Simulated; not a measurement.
All-electron atom: the neptunium ion Np29+ in [Kr] 4d10 4f14 5s2 5p2.

All-electron calculation, scalar-relativistic Kohn-Sham, LDA (Slater exchange, VWN5 correlation), spin-polarised, spherical densities, finite nucleus; open shells are filled with parallel spins first (spin-orbit coupling, left out, can overturn this in heavy ions); Fermi nuclear charge, rms radius 5.7436 fm. Program: a radial shooting solver on a logarithmic mesh with Libxc functionals.

Energy parts (eV):
total: -772020.72
kinetic: 912111.63
electron-nucleus: -1905228.74
Hartree: 232934.35
exchange-correlation: -11837.96

Orbitals (lengths in bohr, moments of r in powers of bohr; <r^-3> diverges for s and p1/2; r(max) is where P^2 peaks):
\begin{tabular}{lrrrr}
orbital & occ. & eigenvalue (eV) & r(max) & <r^-3> \\ \hline
1s up & 1 & -119762.2 & 0.007980 & - \\
1s down & 1 & -119761.5 & 0.007980 & - \\
2s up & 1 & -23150.97 & 0.04754 & - \\
2s down & 1 & -23150.53 & 0.04754 & - \\
2p up & 3 & -19324.87 & 0.04071 & 49730 \\
2p down & 3 & -19324.28 & 0.04071 & 49730 \\
3s up & 1 & -6455.475 & 0.1345 & - \\
3s down & 1 & -6454.993 & 0.1345 & - \\
3p up & 3 & -5394.751 & 0.1375 & 12150 \\
3p down & 3 & -5394.230 & 0.1375 & 12150 \\
3d up & 5 & -4487.868 & 0.1123 & 1340 \\
3d down & 5 & -4487.369 & 0.1123 & 1340 \\
4s up & 1 & -2222.010 & 0.2984 & - \\
4s down & 1 & -2221.204 & 0.2984 & - \\
4p up & 3 & -1871.988 & 0.3188 & 3280 \\
4p down & 3 & -1871.075 & 0.3188 & 3282 \\
4d up & 5 & -1525.430 & 0.3207 & 333.8 \\
4d down & 5 & -1524.391 & 0.3207 & 334.3 \\
4f up & 7 & -1161.865 & 0.2756 & 76.60 \\
4f down & 7 & -1160.782 & 0.2755 & 76.77 \\
5s up & 1 & -1032.358 & 0.5967 & - \\
5s down & 1 & -1027.687 & 0.5957 & - \\
5p up & 2 & -905.9256 & 0.6490 & 1030 \\
5p down & 0 & -900.8622 & 0.6479 & 1035 \\
\end{tabular}

The highest occupied level is 5p up at -905.93 eV. Spin moment in Bohr magnetons: 2.

The calculation behind this took 0.25 s on one thread (processor not recorded).
